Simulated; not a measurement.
Values are calculated unless marked as measured or tabulated.
Cl3+, 14 electrons, occupied as [Ne] 3s2 4f2 (not the ground configuration). Level of theory: scalar-relativistic Kohn-Sham, LDA (Slater exchange, VWN5 correlation), spin-polarised, spherical densities, point nucleus; open shells are filled with parallel spins first (a radial shooting solver on a logarithmic mesh with Libxc functionals).

Normalised radial functions P(r) = r R(r), r in bohr:

```
   r/bohr * 2s down, o 2s up, + 3s down (the largest magnitude, 1.57, reaches the edge; | marks zero, & curves that meet)
 0.007483                             | + &
 0.008573                             | +  &
 0.009744                             | +   &
  0.01116                             | +   &
  0.01269                             |  +   &
  0.01454                             |  +    &
  0.01652                             |  +    &
  0.01893                             |  +     &
  0.02169                             |   +     &
  0.02465                             |   +      &
  0.02824                             |   +      &
  0.03209                             |    +      &
  0.03677                             |    +      &
  0.04179                             |    +       &
  0.04788                             |    +       &
  0.05485                             |    +       &
  0.06234                             |    +      &
  0.07142                             |   +      &
  0.08118                             |  +     &
    0.093                             | +    &
   0.1057                             |+  &
   0.1211                             +&
   0.1387                          &+ |
   0.1577                     &    +  |
   0.1807                 &      +    |
   0.2053             &        +      |
   0.2352         &           +       |
   0.2674     &              +        |
   0.3063   &                +        |
   0.3509  &                  +       |
   0.3989  &                   +      |
    0.457    &                   +    |
   0.5194       &                    +|
    0.595          &                  | +
   0.6763              &              |     +
   0.7748                  &          |         +
   0.8877                      &      |             +
    1.009                        &    |               +
    1.156                          &  |                +
    1.314                            &|               +
    1.505                            &|              +
    1.711                             &           +
     1.96                             &        +
    2.245                             &     +
    2.552                             &   +
    2.924                             & +
    3.323                             &+
    3.807                             &
    4.327                             &
    4.957                             &
     5.68                             &
    6.455                             &
    7.396                             &
    8.405                             &
     9.63                             &
    10.95                             &
    12.54                             &
```

2s down: eigenvalue -319.17 eV, 1 radial node at r = 0.124 bohr, <r> = 0.443 bohr, 90 % of the charge inside 0.693 bohr. 2s up: eigenvalue -319.17 eV, 1 radial node at r = 0.124 bohr, <r> = 0.443 bohr, 90 % of the charge inside 0.693 bohr. 3s down: eigenvalue -73.000 eV, 2 radial nodes at r = 0.121, 0.547 bohr, <r> = 1.32 bohr, 90 % of the charge inside 1.94 bohr.

Cost: the run behind this took 0.14 s of wall time on one thread (processor not recorded).
